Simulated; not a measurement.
Reactions of F2H5NSi2 (`N[SiH](F)[SiH2]F`).

Isolated molecules relaxed with PBE0-D4/def2-TZVP; ΔE leaves out vibrations. CCSD(T)/CBS adds triple-zeta CCSD(T) − MP2 to the extrapolated MP2 energy (def2 sets, frozen cores). This one scheme is used for every species, atoms too. Double bonds are as drawn, so ΔE can hold a change between cis and trans. DFT in def2-TZVPP. B3LYP here is the variant with VWN-RPA as its local correlation; programs differ in this. No spin–orbit coupling; open shells (•) take unrestricted orbitals. Spin–orbit coupling would lower the free atoms: a little for F, Si. One conformer a species, not always the lowest.

| reaction | HF/CBS(def2) (kJ/mol) | B3LYP-D4 (kJ/mol) | ωB97X-V (kJ/mol) | CCSD(T)/CBS(def2) (kJ/mol) |
| --- | --- | --- | --- | --- |
| `N[SiH](F)[SiH2]F` + H₂O → `N[SiH](O)[SiH2]F` + H–F | 58 | 49 | 49 | 47 |
| `N[SiH](F)[SiH2]F` + H–F → `N[SiH](F)F` + `F[SiH3]` | -212 | -172 | -174 | -175 |
| `N[SiH](F)[SiH2]F` + CH₄ → `C[SiH](F)[SiH2]F` + NH₃ | 77 | 73 | 70 | 69 |
| `N[SiH](F)[SiH2]F` + `N[SiH2]S` → `N[SiH2]S[SiH2]F` + `N[SiH2]F` | -97 | -91 | -92 | -98 |
| `N[SiH](F)[SiH2]F` + `O=C(S)O[SiH3]` → `O=C(O[SiH3])[SiH2]F` + `N[SiH](F)S` | -100 | -88 | -89 | -97 |
| `N[SiH](F)[SiH2]F` → `N[Si](F)(F)[SiH3]` | -36 | -36 | -36 | -37 |
| `N[SiH](F)[SiH2]F` + H₂ → `F[SiH2][SiH2]F` + NH₃ | 36 | 54 | 52 | 53 |
| `N[SiH](F)[SiH2]F` + `B/C=C/CF` → `B/C=C\[SiH](N)F` + `FC[SiH2]F` | -11 | -8 | -7 | -14 |
| `N[SiH](F)[SiH2]F` + H₂O → `N[SiH](F)[SiH2]O` + H–F | 52 | 44 | 44 | 42 |
| `N[SiH](F)[SiH2]F` → 2 F• + 5 H• + N• + 2 Si• | 2589 | 3528 | 3559 | 3550 |

Largest T1 diagnostic: 0.015, for `O=C(O[SiH3])[SiH2]F`.

Wall-clock times of runs on species here (2 to 13 atoms): PBE0-D4/def2-TZVPP single point (22 runs), 0.05 to 5.5 s each; wB97X-V/def2-TZVPP single point (22 runs), 0.15 to 12 s each; PBE0-D4/def2-TZVP relaxation (22 runs), 0.15 to 68 s each; PBE0-D4/def2-TZVP vibrational analysis (15 runs), 0.15 s to 2.5 min each. They ran on 2 to 4 threads of various AMD EPYC, Arm Neoverse and Intel Xeon processors (where recorded). Some hosts were shared with other jobs. The program was a development build.
